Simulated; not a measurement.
`CN([SiH3])[SiH2]O` + `CN[SiH3]` → `CN([SiH3])[SiH3]` + `CN[SiH2]O`  (ligand exchange at the Si–N bond)

Program: an electronic-structure code. Geometries: PBE0-D4/def2-TZVP. ΔE: electronic, gas phase. CBS: MP2 limit from def2 TZ/QZ plus the TZ coupled-cluster correction, frozen cores. DFT in def2-TZVPP. B3LYP here is the variant with VWN-RPA as its local correlation; programs differ in this. One conformer a species, not always the lowest.

```csv
level,ΔE (kcal/mol)
PBE-D4,-0.5
ωB97M-V,-0.5
B3LYP,-0.7
HF/def2-TZVPP,-0.6
SCS-MP2/def2-TZVPP,-0.6
CCSD(T)/def2-TZVPP,-0.5
MP2/CBS(def2),-0.6
CCSD/CBS(def2),-0.6
```

(1) What does CCSD(T)/CBS give? (Best estimate.)

Largest T1 diagnostic among the species: 0.011.

Results:

(1) The calculation gave: -0.6 kcal/mol. The listed levels differ from it by 0.1, 0.1, -0.1, 0.0, 0.0, 0.1, 0.0, 0.0 kcal/mol.

CCSD(T)/CBS has its own doubt, a few kJ/mol and more with outer-core shells, so smaller differences from it don't rank the levels.

Wall-clock times of runs on species here: PBE0-D4/def2-TZVP vibrational analysis (3 runs), 2.4 to 2.8 min each. They ran on 2 to 4 threads of Arm Neoverse V2 or Intel Xeon Platinum 8488C (where recorded). Some shared hosts; development build.
